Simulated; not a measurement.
System: hydrogen fluoride with 1 H2O, sum formula H$_{3}$OF, charge 0, multiplicity 1. 
Structure (B3LYP-D3(BJ)/def2-TZVP minimum search):
```
O
H 1 0.9637
H 1 0.9637 2 106.39
H 1 1.6905 2 113.90 3 -126.31
F 4 0.9446 3 154.89 1 171.74
```

Basis-set convergence of Hartree-Fock and CCSD correlation energies (hartree) with the program. Correlated levels leave the core frozen unless marked. Spin-orbit coupling is left out. No relativistic terms.

```json
[
 {"basis": "aug-cc-pVDZ", "functions": "73", "E(HF)": "-176.08534", "E(corr, CCSD)": "-0.45645"},
 {"basis": "aug-cc-pVTZ", "functions": "161", "E(HF)": "(withheld)", "E(corr, CCSD)": "(withheld)"}
]
```

**Question.** Complete the blanks.

**Answer.** 
- aug-cc-pVTZ, E(HF): -176.13184
- aug-cc-pVTZ, E(corr, CCSD): -0.55745
